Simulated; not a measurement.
Reaction (ligand exchange at a Ge–C bond): `FC[CH2][GeH3]` + `C=N` → `C=[N][GeH3]` + `CCF`

Gas-phase electronic energies from the program, PBE0-D4/def2-TZVP geometries. CBS: MP2 limit from def2 TZ/QZ plus the TZ coupled-cluster correction, frozen cores. This one scheme is used for every species. Functionals use def2-TZVPP. For Ge outer-core shells are correlated without core-valence functions, which leaves a few kJ/mol of doubt a bond. Scalar relativity is left out up to krypton. Each species was taken in one conformer, which may not be the lowest.

```json
{"species": "`FC[CH2][GeH3]`", "CAM-B3LYP energy (Eh)": "-2257.38300"}
{"species": "`C=N`", "CAM-B3LYP energy (Eh)": "-94.62007"}
{"species": "`C=[N][GeH3]`", "CAM-B3LYP energy (Eh)": "-2172.94327"}
{"species": "`CCF`", "CAM-B3LYP energy (Eh)": "-179.06846"}
```

Work out ΔE.

ΔE = (-2172.94327) + (-179.06846) − (-2257.38300) − (-94.62007) = -0.00866 Eh = -5.4 kcal/mol. CCSD(T)/CBS gives -3.6 kcal/mol.

Largest T1 diagnostic among the species: 0.013.

Leaving LDA and LC-ωPBE aside and taking each functional with its dispersion term where it has one, the values, not all of them listed here, spread over 1.5 kcal/mol, from B97M-V to ωB97M-V. In def2-TZVPP, CCSD(T) changes the Hartree–Fock value by +3.0 kcal/mol (the triples alone add +0.0 kcal/mol) and MP2 changes it by +2.3 kcal/mol.

Wall times of runs on species here (5 to 11 atoms): PBE0-D4/def2-TZVPP single point (4 runs), 0.8 to 2.7 s each; B97M-V/def2-TZVPP single point (4 runs), 3.2 to 7.5 s each; PBE0-D4/def2-TZVP relaxation (4 runs), 8.5 to 23 s each; PBE0-D4/def2-TZVP vibrational analysis (4 runs), 11 s to 2 min each. They ran on 2 to 4 threads of AMD EPYC 7B13 or Intel Xeon Platinum 8175M (where recorded). Some hosts were shared, and the program was a development build.
